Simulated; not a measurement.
Results of a calculation; reference values are marked as such.
Valence configurations of neutral berkelium (all share [Rn]). Level of theory: Dirac Kohn-Sham, PBE, spin-unpolarised, spherical densities, point nucleus; open shells are shared between the two j in proportion to 2j + 1 (a radial shooting solver on a logarithmic mesh with Libxc functionals). Energies are relative to 5f9 7s2; eigenvalues in eV.

5f9 7s2: E (eV) 0.000; e(5f5/2) -4.285; e(5f7/2) -2.833
5f8 6d1 7s2: E (eV) 3.967; e(5f5/2) -8.261; e(5f7/2) -6.711; e(6d3/2) -2.289; e(6d5/2) -1.705
5f9 6d0.5 7s1.5: E (eV) 1.511; e(5f5/2) -4.140; e(5f7/2) -2.689; e(6d3/2) -1.138; e(6d5/2) -0.756
5f8 7s2 7p1: E (eV) 5.142; e(5f5/2) -10.839; e(5f7/2) -9.280; e(7p1/2) -2.602
5f9 7s1 7p1: E (eV) 3.132; e(5f5/2) -5.943; e(5f7/2) -4.487; e(7p1/2) -2.136
5f8.5 7s2 7p0.5: E (eV) 1.888; e(5f5/2) -7.492; e(5f7/2) -5.986; e(7p1/2) -1.988
5f9 7s1.5 7p0.5: E (eV) 1.531; e(5f5/2) -5.145; e(5f7/2) -3.691; e(7p1/2) -1.753
5f9.5 7s1.5: E (eV) 0.649; e(5f5/2) -2.263; e(5f7/2) -0.863
5f8.5 6d1 7s1.5: E (eV) 3.060; e(5f5/2) -6.006; e(5f7/2) -4.506; e(6d3/2) -1.632; e(6d5/2) -1.157

NIST lists [Rn] 5f9 7s2 as the ground configuration; this level of theory agrees among the configurations tried. The energies are those of spherical spin-averaged densities, not of single terms. No valid solution was reached for [Rn] 5f10 7s1.

Timing: 10 timed runs behind this (1 unconverged or failed) lasted 0.33 to 3.1 s of wall time each (median 0.34 s), on one thread (processor not recorded).
